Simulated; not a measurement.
Reaction (ligand exchange at a Ga–O bond): `CC[O][GaH2]` + `[SiH3]CS` → `[SiH3]C[S][GaH2]` + ethanol

Isolated molecules relaxed with PBE0-D4/def2-TZVP; ΔE leaves out vibrations. CCSD(T)/CBS is the MP2 limit (def2-TZVPP, def2-QZVPP) plus CCSD(T) − MP2 in def2-TZVPP, frozen cores. Functionals use def2-TZVPP. For Ga outer-core shells are correlated without core-valence functions, which leaves a few kJ/mol of doubt a bond. Scalar relativity is left out up to krypton. Each species was taken in one conformer, which may not be the lowest.

**Question.** Is it downhill or uphill in electronic energy at CCSD(T)/CBS, and by how much? (An estimate is asked.)

**Answer.** Computed: Downhill: ΔE = -9.5 kcal/mol.

**Question.** What do these levels give: revPBE-D4, ωB97M-V, PBE-QIDH, r2SCAN, BHLYP, RPA@PBE/def2-TZVPP, HF/def2-SVP, CCSD/def2-SVP, HF/def2-TZVPP, CCSD/def2-TZVPP, CCSD(T)/def2-TZVPP, HF/def2-QZVPP? (An estimate is asked.)

**Answer.** The program gave: revPBE-D4 -10.0, ωB97M-V -9.1, PBE-QIDH -10.0, r2SCAN -9.2, BHLYP -8.4, RPA@PBE/def2-TZVPP -7.4, HF/def2-SVP -7.9, CCSD/def2-SVP -6.8, HF/def2-TZVPP -8.3, CCSD/def2-TZVPP -8.2, CCSD(T)/def2-TZVPP -8.4, HF/def2-QZVPP -7.8 kcal/mol.

Largest T1 diagnostic among the species: 0.014.

From r2SCAN to r2SCAN0 (25 % exact exchange), in def2-TZVPP and without D4, ΔE moves by −0.8 kcal/mol. The D4 term adds −0.7 kcal/mol with B3LYP and −0.4 kcal/mol with PBE0; it sums over pairs of atoms, weighted by their polarisabilities, and B3LYP, whose exchange is more repulsive, gets the larger term.

B3LYP here is the variant with VWN-RPA as its local correlation; programs differ in this.

Wall-clock times of runs on species here (9 to 11 atoms): revPBE-D4/def2-TZVPP single point (4 runs), 1.8 to 3.3 s each; PBE0-D4/def2-TZVP vibrational analysis (3 runs), 63 s to 2.6 min each. They ran on 2 to 4 threads of AMD EPYC 7R13 or Arm Neoverse V1 (where recorded). Some hosts were shared with other jobs. The program was a development build.
